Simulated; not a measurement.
Steps of a relaxation of C2H10GeOSi, SMILES `C[SiH2][O][GeH2][CH3]` with RKS PBE0-D4/def2-TZVP.

```sh
$ dft run in.yaml --threads 2 --pin off --events-out ev --progress --plain --max-ram 32768MiB --backend cuda --devices 0, --max-vram 18GiB
```

```yaml
crystal:
  periodic: [false, false, false]
  atoms:
    - {symbol: C, position_ang: [-1.335590, 1.635900, -1.042980]}
    - {symbol: Si, position_ang: [-1.478040, 0.719490, 0.614490]}
    - {symbol: O, position_ang: [-0.798690, -0.753070, 0.530060]}
    - {symbol: Ge, position_ang: [0.574420, -1.659940, -0.054280]}
    - {symbol: C, position_ang: [2.228480, -0.773690, 0.536810]}
    - {symbol: H, position_ang: [-0.296880, 1.747130, -1.349210]}
    - {symbol: H, position_ang: [-1.852210, 1.096400, -1.834070]}
    - {symbol: H, position_ang: [-1.771910, 2.628490, -0.982330]}
    - {symbol: H, position_ang: [-2.866130, 0.415920, 0.959450]}
    - {symbol: H, position_ang: [-0.788430, 1.483430, 1.663030]}
    - {symbol: H, position_ang: [0.326490, -3.014550, 0.553310]}
    - {symbol: H, position_ang: [0.420580, -1.728090, -1.556330]}
    - {symbol: H, position_ang: [3.103400, -1.354010, 0.258170]}
    - {symbol: H, position_ang: [2.312740, 0.212430, 0.085980]}
    - {symbol: H, position_ang: [2.221760, -0.655840, 1.617930]}
basis:
  gaussian: {orbitals: def2-TZVP}
hamiltonian: {xc: pbe0, dispersion: d4}
relax: {f_tol: 0.005, max_steps: 150}
```

Positions (Å) and forces (eV/Å) along the path, 10 of 53 steps:

```xyz
15
step=1 energy=-68668.8789 eV
C    -1.336    1.636   -1.043   -0.115   -0.324    0.538
Si   -1.478    0.719    0.614    0.394   -0.152   -0.952
O    -0.799   -0.753    0.530   -0.376    0.240    0.227
Ge    0.574   -1.660   -0.054    0.645    0.327    0.210
C     2.228   -0.774    0.537   -0.343   -0.189   -0.116
H    -0.297    1.747   -1.349    0.182    0.019    0.047
H    -1.852    1.096   -1.834   -0.110   -0.132   -0.070
H    -1.772    2.628   -0.982   -0.093    0.245    0.041
H    -2.866    0.416    0.959   -0.511    0.274    0.162
H    -0.788    1.483    1.663    0.029    0.345    0.300
H     0.326   -3.015    0.553    0.147   -0.598    0.240
H     0.421   -1.728   -1.556    0.119   -0.003   -0.582
H     3.103   -1.354    0.258    0.125   -0.117   -0.065
H     2.313    0.212    0.086   -0.037    0.095   -0.092
H     2.222   -0.656    1.618   -0.055   -0.030    0.113
15
step=6 energy=-68668.9961 eV
C    -1.323    1.589   -1.040   -0.005   -0.013    0.009
Si   -1.443    0.702    0.596    0.062   -0.083   -0.004
O    -0.893   -0.835    0.501   -0.019    0.082    0.039
Ge    0.568   -1.672   -0.070   -0.029    0.017   -0.015
C     2.156   -0.742    0.558    0.001   -0.009    0.002
H    -0.284    1.689   -1.363    0.012    0.006   -0.007
H    -1.870    1.052   -1.818   -0.010   -0.001   -0.013
H    -1.746    2.593   -0.958   -0.001    0.014   -0.004
H    -2.860    0.639    1.043   -0.005   -0.002   -0.002
H    -0.666    1.471    1.614    0.004   -0.014   -0.005
H     0.457   -3.090    0.511    0.008   -0.007   -0.012
H     0.501   -1.700   -1.611    0.011   -0.009    0.004
H     3.050   -1.285    0.244   -0.011    0.004    0.005
H     2.203    0.267    0.147   -0.014    0.010   -0.004
H     2.150   -0.680    1.646   -0.004    0.005    0.008
15
step=7 energy=-68668.9979 eV
C    -1.311    1.573   -1.042    0.006    0.029   -0.021
Si   -1.418    0.693    0.598    0.008   -0.048    0.032
O    -0.915   -0.859    0.492    0.020    0.011   -0.002
Ge    0.559   -1.676   -0.082   -0.029    0.030    0.020
C     2.120   -0.718    0.568    0.039   -0.023   -0.013
H    -0.276    1.653   -1.386   -0.012   -0.001   -0.001
H    -1.885    1.046   -1.809    0.004    0.006    0.014
H    -1.712    2.587   -0.954    0.007   -0.007   -0.006
H    -2.829    0.671    1.075    0.035    0.001   -0.004
H    -0.592    1.437    1.600   -0.028   -0.019   -0.034
H     0.469   -3.102    0.485   -0.002    0.001   -0.001
H     0.510   -1.699   -1.624   -0.007    0.006    0.004
H     3.030   -1.236    0.254   -0.027    0.024    0.016
H     2.145    0.298    0.169   -0.009   -0.013    0.004
H     2.104   -0.667    1.658   -0.005    0.003   -0.007
15
step=13 energy=-68668.9988 eV
C    -1.337    1.567   -1.056    0.001   -0.002   -0.006
Si   -1.397    0.690    0.589    0.002   -0.001   -0.001
O    -0.914   -0.867    0.473    0.007    0.004   -0.003
Ge    0.568   -1.671   -0.094   -0.005   -0.003    0.003
C     2.115   -0.719    0.600    0.002   -0.001   -0.001
H    -0.319    1.597   -1.456   -0.009    0.002    0.003
H    -1.976    1.071   -1.791    0.006    0.003    0.006
H    -1.682    2.600   -0.947    0.000   -0.004   -0.002
H    -2.788    0.685    1.116   -0.002    0.001    0.001
H    -0.530    1.428    1.556    0.001    0.000   -0.002
H     0.473   -3.108    0.443   -0.001   -0.001    0.000
H     0.539   -1.664   -1.636    0.002    0.003    0.002
H     3.033   -1.233    0.308    0.001    0.000    0.000
H     2.147    0.298    0.207   -0.003   -0.001    0.001
H     2.069   -0.674    1.688   -0.001    0.000   -0.002
15
step=18 energy=-68668.9994 eV
C    -1.431    1.566   -1.097    0.007   -0.027    0.006
Si   -1.362    0.727    0.569   -0.010    0.031   -0.017
O    -0.877   -0.829    0.453    0.006   -0.003    0.001
Ge    0.598   -1.647   -0.113    0.024   -0.002   -0.001
C     2.149   -0.778    0.678   -0.023    0.020    0.013
H    -0.443    1.611   -1.564   -0.030   -0.005    0.012
H    -2.105    1.035   -1.776    0.022    0.015    0.020
H    -1.797    2.592   -0.991    0.002   -0.004    0.001
H    -2.711    0.726    1.198    0.018    0.000   -0.010
H    -0.432    1.493    1.454   -0.013   -0.010   -0.014
H     0.444   -3.107    0.343   -0.002    0.015   -0.004
H     0.620   -1.556   -1.653   -0.003    0.000    0.012
H     3.062   -1.298    0.382    0.000   -0.001   -0.001
H     2.215    0.260    0.348   -0.002   -0.031    0.011
H     2.071   -0.796    1.767    0.003    0.001   -0.029
15
step=32 energy=-68669.0029 eV
C    -1.765    1.483   -1.207   -0.039   -0.025   -0.032
Si   -1.232    0.890    0.479   -0.025    0.054    0.029
O    -0.723   -0.661    0.438    0.013   -0.044    0.006
Ge    0.729   -1.482   -0.182   -0.008    0.006   -0.022
C     2.232   -1.015    0.959    0.002    0.040    0.047
H    -0.931    1.465   -1.914   -0.017   -0.017    0.015
H    -2.564    0.848   -1.604    0.060    0.046    0.023
H    -2.139    2.509   -1.159   -0.002   -0.007    0.022
H    -2.372    0.959    1.437    0.036    0.004   -0.040
H    -0.139    1.776    0.988   -0.029   -0.010   -0.022
H     0.384   -2.981   -0.138    0.023    0.036    0.000
H     0.949   -1.017   -1.641    0.006   -0.019    0.053
H     3.139   -1.515    0.613    0.001    0.000    0.005
H     2.400    0.065    0.941   -0.025   -0.086   -0.003
H     2.032   -1.324    1.989    0.003    0.021   -0.081
15
step=39 energy=-68669.0053 eV
C    -1.884    1.460   -1.223    0.025   -0.029    0.028
Si   -1.184    0.934    0.426   -0.006    0.011   -0.037
O    -0.671   -0.618    0.406   -0.012    0.016    0.000
Ge    0.791   -1.431   -0.202    0.030   -0.010    0.011
C     2.241   -1.093    1.048   -0.031   -0.004   -0.013
H    -1.127    1.402   -2.011   -0.024    0.005    0.026
H    -2.727    0.827   -1.511    0.018    0.010    0.010
H    -2.236    2.494   -1.168    0.000    0.000   -0.011
H    -2.225    1.048    1.483    0.012    0.001   -0.010
H    -0.051    1.846    0.780   -0.017   -0.016   -0.005
H     0.415   -2.919   -0.289    0.002    0.012    0.002
H     1.102   -0.869   -1.607    0.000    0.003    0.008
H     3.153   -1.595    0.718   -0.001   -0.001    0.000
H     2.434   -0.021    1.113   -0.001   -0.006    0.003
H     1.970   -1.465    2.037    0.004    0.007   -0.013
15
step=47 energy=-68669.0068 eV
C    -2.027    1.411   -1.223    0.005   -0.004    0.007
Si   -1.112    1.004    0.347   -0.004   -0.008   -0.004
O    -0.607   -0.552    0.367    0.003    0.010   -0.002
Ge    0.873   -1.344   -0.227    0.004   -0.004    0.000
C     2.229   -1.200    1.155   -0.006    0.001    0.002
H    -1.381    1.292   -2.097   -0.002    0.001    0.000
H    -2.895    0.758   -1.348    0.002    0.001    0.001
H    -2.380    2.446   -1.202    0.000    0.002   -0.002
H    -1.999    1.209    1.524    0.002    0.001   -0.001
H     0.062    1.922    0.479   -0.003   -0.001    0.000
H     0.467   -2.799   -0.513   -0.001    0.002    0.002
H     1.303   -0.635   -1.529   -0.001    0.002    0.001
H     3.148   -1.698    0.842    0.000    0.000    0.000
H     2.448   -0.150    1.352    0.000   -0.004   -0.001
H     1.871   -1.666    2.074    0.002    0.002   -0.003
15
step=50 energy=-68669.0069 eV
C    -2.046    1.405   -1.223    0.000   -0.002    0.000
Si   -1.104    1.015    0.336   -0.004    0.005   -0.001
O    -0.595   -0.539    0.363    0.004    0.002   -0.002
Ge    0.886   -1.332   -0.229    0.004    0.000   -0.001
C     2.229   -1.217    1.168   -0.003    0.001    0.002
H    -1.415    1.278   -2.106   -0.001   -0.001    0.003
H    -2.914    0.749   -1.326    0.003    0.003    0.000
H    -2.401    2.439   -1.206    0.000   -0.002    0.001
H    -1.973    1.230    1.525    0.003   -0.001   -0.002
H     0.069    1.937    0.440   -0.003   -0.003    0.000
H     0.474   -2.780   -0.540   -0.001    0.001    0.001
H     1.332   -0.606   -1.517   -0.001    0.000    0.002
H     3.147   -1.718    0.858   -0.002    0.000    0.000
H     2.454   -0.171    1.380   -0.001   -0.004    0.000
H     1.857   -1.690    2.077    0.002    0.002   -0.002
15
step=53 energy=-68669.0069 eV
C    -2.064    1.397   -1.222   -0.001   -0.003   -0.001
Si   -1.098    1.027    0.326   -0.001    0.004   -0.002
O    -0.581   -0.524    0.359    0.002   -0.003    0.000
Ge    0.899   -1.319   -0.232    0.001    0.001    0.001
C     2.229   -1.233    1.179   -0.001    0.000    0.000
H    -1.446    1.262   -2.113   -0.001    0.001    0.002
H    -2.932    0.739   -1.305    0.003    0.002    0.000
H    -2.421    2.431   -1.212    0.000    0.000    0.000
H    -1.951    1.248    1.525    0.000    0.000   -0.001
H     0.072    1.956    0.406   -0.001   -0.001    0.000
H     0.480   -2.760   -0.566    0.001    0.002    0.000
H     1.362   -0.577   -1.504   -0.001   -0.001    0.001
H     3.145   -1.743    0.874   -0.001    0.000    0.000
H     2.464   -0.192    1.405   -0.001   -0.002    0.000
H     1.843   -1.712    2.080    0.001    0.001   -0.001
```

It took 110 s on 2 threads of an AMD EPYC 7R13 on a shared host and a share of an NVIDIA H100 80 GB, with 0.92 GiB of host memory at the peak.
